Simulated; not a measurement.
Consider the formal exchange of groups at a Ga–N bond: `[NH2][GaH2]` + `C#CSC` → `[GaH3]` + `C#CSCN`.

Program: an electronic-structure code. Geometries: PBE0-D4/def2-TZVP. ΔE: electronic, gas phase. CBS: MP2 limit from def2 TZ/QZ plus the TZ coupled-cluster correction, frozen cores. Functionals use def2-TZVPP. B3LYP here is the variant with VWN-RPA as its local correlation; programs differ in this. For Ga outer-core shells are correlated without core-valence functions, which leaves a few kJ/mol of doubt a bond. Scalar relativity is left out up to krypton. One conformer a species, not always the lowest.

CCSD(T)/CBS gives +29.2 kcal/mol.

**Question.** Another level gave +26.4 kcal/mol. Which?
A. PBE-D4/def2-TZVPP
B. CCSD(T)/def2-TZVPP
C. MP2/def2-TZVPP
D. B3LYP-D4/def2-TZVPP

**Answer.** D. B3LYP-D4 26.4, CCSD(T)/def2-TZVPP 28.1, PBE-D4 25.1, MP2/def2-TZVPP 29.2 kcal/mol.

Largest T1 diagnostic among the species: 0.014.

Leaving LDA and LC-ωPBE aside and taking each functional with its dispersion term where it has one, the values, not all of them listed here, spread over 4.4 kcal/mol, from revPBE-D4 to B2PLYP. LDA lies −0.9 kcal/mol from PBE without D4. The D4 term adds −0.9 kcal/mol with B3LYP and −0.5 kcal/mol with PBE0; it sums over pairs of atoms, weighted by their polarisabilities, and B3LYP, whose exchange is more repulsive, gets the larger term.

CCSD(T)/CBS has its own doubt, a few kJ/mol and more with outer-core shells, so smaller differences from it don't rank the levels.

Wall times of runs on species here (4 to 10 atoms): revPBE-D4/def2-TZVPP single point (4 runs), 0.35 to 2.6 s each; PBE-D4/def2-TZVPP single point (4 runs), 0.4 to 3 s each; PBE0-D4/def2-TZVP relaxation (4 runs), 2.3 to 34 s each; PBE0-D4/def2-TZVP vibrational analysis (4 runs), 11 s to 2.4 min each. They ran on 2 to 4 threads of AMD EPYC 9R45 or Arm Neoverse V1 (where recorded). Some hosts were shared with other jobs. The program was a development build.
